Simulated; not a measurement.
Values are calculated unless marked as measured or tabulated.
Charge is removed step by step from the 5d5/2 level of the francium ion Fr+, starting from [Xe] 4f14 5d(3/2: 4, 5/2: 6) 6s2 6p6. Level of theory: Dirac Kohn-Sham, PBE, spin-unpolarised, spherical densities, point nucleus (a radial shooting solver on a logarithmic mesh with Libxc functionals).

removed (e)  E - E(0) (eV)  eigenvalue (eV)  E minus straight line (eV)
0                    0.000          -60.524                       0.000
0.25                15.610          -64.367                      -1.476
0.5                 32.190          -68.291                      -1.981
0.75                49.762          -72.292                      -1.495
1                   68.342          -76.366                       0.000

Removing the whole electron costs 68.342 eV by Delta-SCF, against 60.524 eV from minus the eigenvalue at the starting occupation. Slater's transition state (half an electron removed) gives 68.291 eV. Integrating minus the eigenvalue over the occupation (Janak's theorem) gives 68.342 eV. The mean slope of the eigenvalue, de/dn, is 15.8 eV per electron.

Timing: 5 timed runs behind this took 0.19 to 0.2 s of wall time each (median 0.2 s), on one thread (processor not recorded).
